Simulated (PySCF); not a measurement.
**Identify the compound**

Molecular formula: C₆H₄ClF. Simulated spectra:

¹H NMR (500 MHz, computed): δ 7.70 (m, 1H), 7.48 (m, 1H), 7.44 (m, 1H), 7.36 (m, 1H).

¹³C{¹H} NMR (computed): δ 168.8 (C), 137.5 (CH), 133.4 (CH), 133.2 (C), 129.6 (CH), 122.8 (CH).

[PySCF 2.14: shielding tensors at PBE0/pcSseg-1 (GIAO); geometry from GFN2-xTB; in vacuum; no relativistic terms; one computed conformer]

Referencing at the same level of theory: TMS for ¹H (σref 31.72) and ¹³C (σref 186.93).

Task: What is the structure?

Result: 
- Rings plus π bonds: 4 (1 ring in the answer).
- 6 carbon signals for 6 carbons: no two carbons are equivalent.
- Carbon types of the structure: 2 × C, 4 × CH, which accounts for all hydrogens.
- δC 168.8: aromatic carbon bearing fluorine; σ withdrawal by the attached heteroatom moves it downfield of the ring CH carbons.
- δC 137.5, 133.4, 129.6, 122.8: aromatic CH.
- δC 133.2: aromatic carbon bearing chlorine.
- δH 7.70, 7.48, 7.44, 7.36: hydrogen on an aromatic CH; it sits in the deshielding region of the aromatic ring current.

These data were computed for `C1=C(F)C(Cl)=CC=C1`.

The shifts were computed for this structure.

Carbons that carry Cl, above all several Cl atoms, come out too deshielded, partly because spin–orbit coupling is missing. Splittings by ¹⁹F in the carbon and heteronuclear signals aren't shown, as no couplings were computed. Shifts are as computed. Against solution values, carbons near 30 ppm lie about +3 ppm off and those near 130 ppm about +5 ppm. Of 246 compounds with measured shifts, 49 miss one by over three times the rms of a fit or turn the order of signals round; such compounds aren't used in these exercises. No couplings were computed; multiplicities are counted from neighbouring protons, with m where these are inequivalent, close in shift, in a saturated or five-membered ring or joined by F or P, and br s for small geminal =CH2 splittings.

Time and hardware: the PBE0/pcSseg-1 NMR shielding run behind this (12 atoms in its input) took 21 s of wall time on one thread of Intel Xeon at 2.3 GHz, with a peak memory of 0.98 GiB. The host was shared with other jobs.
